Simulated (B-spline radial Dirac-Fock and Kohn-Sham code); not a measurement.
Internal conversion coefficients of Np at 1040 keV

Z = 93 (neptunium), transition energy 1040 keV. Model: a Dirac-Hartree-Slater potential of the neutral atom with a Latter tail (no hole, which puts coefficients of high multipoles low close above an edge), finite nucleus with surface currents. Program: a B-spline atomic structure program. Subshells that would emit electrons below 1 keV are left out, and so is internal pair formation.

The run's input, task.json:

```json
{"items": [{
  "Z": 93,
  "q": 0,
  "cfg": [[1, 0, 2], [2, 0, 2], [2, 1, 6], [3, 0, 2], [3, 1, 6], [3, 2, 10], [4, 0, 2], [4, 1, 6], [4, 2, 10], [4, 3, 14], [5, 0, 2], [5, 1, 6], [5, 2, 10], [5, 3, 4], [6, 0, 2], [6, 1, 6], [6, 2, 1], [7, 0, 2]],
  "A": 237,
  "rrms": 5.7436,
  "do": "conversion",
  "gamma": [1040.0],
  "edges": {"K": 118669.0, "L1": 22427.0, "L2": 21600.0, "L3": 17610.0, "M1": 5739.0, "M2": 5366.0, "M3": 4435.0, "M4": 3849.0, "M5": 3664.0, "N1": 1501.0, "N2": 1328.0, "N3": 1085.0, "N4": 816.0, "N5": 771.0, "N6": 414.0, "N7": 403.0, "O1": 338.0, "O2": 274.0, "O3": 206.0, "O4": 109.0, "O5": 101.0}
}]}
```

Command: `python xray2_run.py task.json out`

```
subshell  electron energy (keV)        E3        E5        M1        M4        M5
       K                 921.33    0.0180    0.0626    0.0309     0.192     0.311
      L1                1017.57   0.00359    0.0178   0.00525    0.0473    0.0881
      L2                1018.40   0.00275    0.0250  0.000651    0.0124    0.0280
      L3                1022.39  0.000295   0.00242  2.36e-05   0.00523    0.0185
      M1                1034.26  0.000886   0.00468   0.00125    0.0120    0.0230
      M2                1034.63  0.000755   0.00706  0.000175   0.00346   0.00794
      M3                1035.57  8.50e-05  0.000721  6.63e-06   0.00159   0.00574
      M4                1036.15  1.13e-06  5.64e-05  6.66e-08  3.26e-05  0.000140
      M5                1036.34  5.70e-07  9.44e-06  8.00e-08  5.35e-06  3.92e-05
   total                           0.0270     0.125    0.0388     0.280     0.496
```

Task: For a pure M5 transition, what fraction of decays emits a photon?

Result: 1/(1 + α) = 0.668 with the total α = 0.496; the total includes the outer subshells that are not listed, and pair formation is not counted.

Values without a named source are computed, but for edge energies of neutral atoms, which are taken from tables.
